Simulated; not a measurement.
Consider the ligand exchange at the Si–N bond: `CN([SiH2]Cl)[SiH](O)F` + NH₃ → `N[SiH](O)F` + `CN[SiH2]Cl`.

Computed with an electronic-structure code on PBE0-D4/def2-TZVP structures; ΔE is electronic, products minus reactants. CCSD(T)/CBS adds triple-zeta CCSD(T) − MP2 to the extrapolated MP2 energy (def2 sets, frozen cores). This one scheme is used for every species. DFT in def2-TZVPP. B3LYP here is the variant with VWN-RPA as its local correlation; programs differ in this. Each species was taken in one conformer, which may not be the lowest.

`CN([SiH2]Cl)[SiH](O)F`:

Z-matrix (Å, degrees):
```
C
N 1 1.466
H 1 1.092 2 111.2
H 1 1.093 2 111.7 3 121.2
H 1 1.094 2 110.4 3 -118.8
Si 2 1.715 1 119.6 3 -36.1
Si 2 1.714 1 118.9 3 139.4
Cl 6 2.076 2 111.0 1 102.9
H 6 1.479 2 108.5 1 -14.0
H 6 1.476 2 112.2 1 -139.4
O 7 1.628 2 109.3 1 -161.3
F 7 1.589 2 112.2 1 82.8
H 7 1.477 2 109.2 1 -34.6
H 11 0.960 7 118.5 2 53.0
```

NH₃:

```xyz
4

N     0.148   -0.125    0.204
H     0.514   -0.345   -0.714
H    -0.823   -0.413    0.213
H     0.160    0.883    0.296
```

`N[SiH](O)F`:

Z-matrix (Å, degrees):
```
Si
O 1 1.629
F 1 1.596 2 112.6
N 1 1.699 2 110.7 3 116.3
H 1 1.474 2 104.5 3 -115.6
H 2 0.959 1 117.0 3 -71.5
H 4 1.007 1 120.5 2 -153.1
H 4 1.006 1 121.6 2 56.5
```

`CN[SiH2]Cl`:

Z-matrix (Å, degrees):
```
C
N 1 1.450
H 1 1.096 2 113.1
H 1 1.093 2 110.8 3 -122.0
H 1 1.093 2 109.4 3 119.9
Si 2 1.697 1 123.8 3 -88.7
H 2 1.008 1 113.6 3 65.8
Cl 6 2.075 2 114.8 1 68.9
H 6 1.479 2 108.8 1 -48.4
H 6 1.479 2 108.1 1 -172.4
```

```
             level  ΔE (eV)
            B2PLYP    -0.08
             B3LYP    -0.16
CCSD(T)/def2-TZVPP     0.02
    CCSD/CBS(def2)    -0.03
```

Task: What does CCSD(T)/CBS give? (An estimate is asked.)

Result: Computed: +0.01 eV. The listed levels differ from it by -0.09, -0.17, 0.01, -0.04 eV.

Largest T1 diagnostic among the species: 0.011.

The D4 term adds +0.15 eV with B3LYP and +0.09 eV with PBE0; it sums over pairs of atoms, weighted by their polarisabilities, and B3LYP, whose exchange is more repulsive, gets the larger term. In def2-TZVPP, CCSD(T) changes the Hartree–Fock value by +0.20 eV (the triples alone add +0.04 eV) and MP2 changes it by +0.21 eV.

CCSD(T)/CBS has its own doubt, a few kJ/mol and more with outer-core shells, so smaller differences from it don't rank the levels.

Wall times of runs on species here (4 to 14 atoms): PBE0-D4/def2-TZVPP single point (4 runs), 0.46 to 6.5 s each on 2 threads, plus one NVIDIA H100 GPU for one of the runs; CCSD(T)/def2-TZVPP single point (4 runs), 1.6 to 95 s each on 2 threads, plus one NVIDIA H100 GPU for 2 of the runs; PBE0-D4/def2-TZVP relaxation (4 runs), 2.4 s to 2.4 min each on 2 threads, plus one NVIDIA H100 GPU for one of the runs; PBE0-D4/def2-TZVP vibrational analysis (3 runs), 7.5 s to 2.5 min each on 2 threads. The processor was AMD EPYC 7R13 (where recorded). Some hosts and some GPUs were shared, so the times are rough. The program was a development build.
